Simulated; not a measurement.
PBE against B3LYP (VWN5) for Al(Me)(OH)2 (SMILES [CH3][Al]([OH])[OH]), multiplicity 1. Each level is taken at its own relaxed geometries (where no basis is named, def2-TZVP; correlated levels with the program's default frozen cores; DFT functionals carry a dispersion term only where D3 is named).

The structure compared is the lowest at B3LYP (VWN5) among those that both levels reach and that pass the checks made (modes over 15 cm⁻¹, clear bonding, no singlet with degenerate open orbitals and, where defined, T1 under 0.022 for singlets or 0.03 for open shells and <S²> within 0.1 of the pure value). Its geometry at B3LYP (VWN5):

```xyz
9

Al     0.3313     0.4210    -0.0377
C     -1.0409    -0.9581    -0.0644
H     -0.6577    -1.8965    -0.4752
H     -1.8964    -0.6524    -0.6698
H     -1.4053    -1.1794     0.9428
O      0.0687     1.8656    -0.8934
H      0.7079     2.5799    -0.9162
O      1.8112     0.2893     0.7976
H      2.0815    -0.4692     1.3159
```
Charge 0, spin multiplicity 1.

```
quantity                                 PBE  B3LYP (VWN5)    MP2  PBE − B3LYP (VWN5)
-------------------------------------  -----  ------------  -----  ------------------
mean C–Al bond (Å)                     1.952         1.946  1.946              +0.006
mean C–H bond (Å)                      1.100         1.093  1.092              +0.007
mean O–Al bond (Å)                     1.716         1.702  1.706              +0.014
mean O–H bond (Å)                      0.967         0.958  0.960              +0.009
highest mode (cm⁻¹)                     3804          3908   3922                -104
harmonic zero-point energy (kcal/mol)  38.41         39.33  39.68               -0.92
```

The ab initio and DFT runs are restricted. MP2 started from a stationary point reached with B3LYP (VWN5)/def2-TZVP. Only some starts were tried; other isomers or loose complexes may lie lower. Modes are matched by rank, not by symmetry. 

B3LYP (VWN5) is itself an approximate functional, so these are differences between two approximations. Differences are taken before rounding.
Bonds are judged by distance (1.2 times the sum of covalent radii, 1.32 for bridging hydrogen, 1.5 where pieces are held stiffly; atoms across a flat four-ring of two O, N, S or halogen bridges, and doubly bridged s-block atoms, are not joined).
